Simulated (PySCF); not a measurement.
# Electron correlation in At (astatine, neutral)

Starting occupation: [Xe] 4f14 5d10 6s2 6p5, 6p1/2 with m_j = -1/2, +1/2, 6p3/2 with m_j = -1/2, +1/2, +3/2. All numbers are calculated (PySCF 2.14, X2C-1e with screened-nucleus spin-orbit coupling, Gaussian nucleus, in x2c-TZVPPall-2c (11s11p9d3f, 110 functions)). Frozen: [Kr] 4d10 4f14; 25 electrons correlated; the 24 highest virtual spinors left out.

MP2 pair energies summed by pair of shells (mhartree):

| pair | energy | share (%) |
| --- | --- | --- |
| 5d3/2-5d5/2 | -120.05 | 18.8 |
| 5d5/2-5d5/2 | -88.07 | 13.8 |
| 5d3/2-5d3/2 | -37.96 | 5.9 |
| 5d5/2-6p3/2 | -33.96 | 5.3 |
| 5d5/2-6s1/2 | -30.52 | 4.8 |
| 6p1/2-6p3/2 | -30.35 | 4.8 |
| 5d5/2-5p3/2 | -28.45 | 4.5 |
| 5d5/2-6p1/2 | -26.15 | 4.1 |
| 6p3/2-6p3/2 | -21.82 | 3.4 |
| 6p3/2-6s1/2 | -20.44 | 3.2 |
| 5d3/2-6p3/2 | -20.26 | 3.2 |
| 5d3/2-5p3/2 | -20.19 | 3.2 |
| 5d3/2-6s1/2 | -19.48 | 3.0 |
| 5d3/2-6p1/2 | -17.46 | 2.7 |
| 5d5/2-5p1/2 | -13.78 | 2.2 |
| 6p1/2-6s1/2 | -12.17 | 1.9 |
| 5p3/2-5p3/2 | -11.69 | 1.8 |
| 5p1/2-5p3/2 | -10.03 | 1.6 |
| 5d5/2-5s1/2 | -9.65 | 1.5 |
| 6p1/2-6p1/2 | -9.55 | 1.5 |
| 5d3/2-5p1/2 | -8.99 | 1.4 |
| 5p3/2-5s1/2 | -6.82 | 1.1 |
| 5d3/2-5s1/2 | -6.50 | 1.0 |
| 5p3/2-6s1/2 | -6.42 | 1.0 |
| 6s1/2-6s1/2 | -5.76 | 0.9 |
| 5p3/2-6p1/2 | -3.73 | 0.6 |
| 5p3/2-6p3/2 | -3.48 | 0.5 |
| 5p1/2-5s1/2 | -3.32 | 0.5 |
| 5p1/2-5p1/2 | -2.86 | 0.4 |
| 5p1/2-6s1/2 | -2.32 | 0.4 |

Total MP2 correlation energy: -638.77 mhartree.

This basis was not built for core-valence correlation, so the inner-shell part is incomplete.

Run time: the PySCF run behind this needed 0.74 s on one thread of Intel Xeon 6975P-C. The host was shared, so the time is rough. Work shared with other runs, such as the integrals, isn't counted.
